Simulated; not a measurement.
Species: Og. Configuration: [Rn] 5f14 6d9.75 7s2 7p6 7d0.25 (fractional occupations, a model configuration). Method: Dirac Kohn-Sham, B86b exchange with PBE correlation, spin-unpolarised, spherical densities, point nucleus; open shells are shared between the two j in proportion to 2j + 1; computed with a radial shooting solver on a logarithmic mesh with Libxc functionals.

Spin-orbit splittings of the eigenvalues, e(l+1/2) - e(l-1/2), with zeta = 2 splitting/(2l+1) and mean radii in bohr:

shell  occ.  splitting (eV)  zeta (eV)  <r> j=l-1/2  <r> j=l+1/2
2p        6           14960       9976      0.02722      0.04196
3p        6            3660       2440      0.08837       0.1147
3d       10           568.9      227.6      0.09744       0.1042
4p        6            1062      707.9       0.2019       0.2493
4d       10           157.6      63.04       0.2401       0.2519
4f       14           47.16      13.47       0.2307       0.2362
5p        6           315.9      210.6       0.4103       0.5001
5d       10           42.03      16.81       0.5223       0.5470
5f       14           9.770      2.791       0.6065       0.6205
6p        6           75.65      50.43       0.8428        1.055
6d     9.75           6.980      2.792        1.260        1.340
7p        6               ?          ?        2.061        2.892
7d     0.25        0.005305   0.002122        19.55        20.15

Estimate the 7p splitting.

Answer. 9.690 eV (zeta = 6.460 eV).

Timing: the calculation behind this needed 0.77 s of wall time on one thread of Intel Xeon Platinum 8488C. The host was shared with other jobs.
